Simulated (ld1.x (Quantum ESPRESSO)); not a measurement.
Results of a calculation; reference values are marked as such.
**Pseudopotentials across the periodic table**

Generated with ld1.x 7.5 (TM, RRKJ, ultrasoft, PAW), atompaw 4.2 or ONCVPSP 4.0.1. The cutoff is in Ry: for ld1.x and atompaw files where the sum of valence levels is converged to 10 mRy in a Bessel basis, for ONCV files where the hardest occupied wave has 1 mHa per electron of residual kinetic energy. The error is the largest all-electron minus pseudo excitation energy over each file’s own test configurations (ionisations up to +4, promotions, holes and added fractions of an electron), all of which were solved. The labels leave out finer settings (local radius, basis sizes, second energies), which also bear on the numbers. Spin-polarised tests are not counted. The rows are a selection from randomly drawn settings: files with unsolved tests, undetermined cutoffs or missed reference levels are left out.

A true bound ghost makes a file unfit for plane-wave use even where its test errors are small: the radial tests pick states by their node count and pass the ghost by.

```csv
element,potential,cutoff (Ry),largest error (meV),bound ghosts
Co,"PAW, revPBE, scalar-relativistic, rc 2.10/3.05/1.10/2.70 (spdf), local smoothed, core correction yes, reference 3d7 4s1 4p0",90,-266,s
Mo,"TM semilocal, PBE, scalar-relativistic, rc 2.80/4.20/2.05 (spd), local p, core correction no, reference 4d5 5s0.75 5p0.25",40,+68,none
Re,"ultrasoft, LDA (PZ), scalar-relativistic, rc 2.85/2.85/2.54 (spd), local smoothed, core correction yes, reference 5d5 6s2 6p0",15,-108,none
Os,"PAW, LDA (PZ), scalar-relativistic, rc 2.55/2.40/1.95/2.00 (spdf), local smoothed, core correction yes, reference 5p6 5d6 6s1 6p0",30,-79,none
Po,"TM, LDA (PZ), scalar-relativistic, rc 1.60/1.80/1.50 (spd), local smoothed, core correction yes, reference 5d10 6s2 6p2",70,-161,none
```

Q: Fill in the row for Re: PAW, PBE, scalar-relativistic, rc 2.30/4.20/2.25 (spd), local smoothed, core correction yes, reference 5d5 6s2 6p0.

A: cutoff 21 Ry, largest error -152 meV, bound ghosts: none.

Q: Fill in the row for Li: RRKJ, PBEsol, non-relativistic, rc 0.70/4.20/3.25 (spd), local s, core correction no, reference 1s2 2s0 2p1.

A: cutoff 160 Ry, largest error +149 meV, bound ghosts: none.

Q: Fill in the row for Br: ultrasoft, PBE, fully relativistic, rc 1.50/1.55 (sp), local smoothed, core correction yes, reference 4s2 4p5.

A: cutoff 15 Ry, largest error -87 meV, bound ghosts: none.

Cost: 8 timed runs behind this took 0.62 to 5 s of wall time each (median 2.2 s), on one thread (processor not recorded).
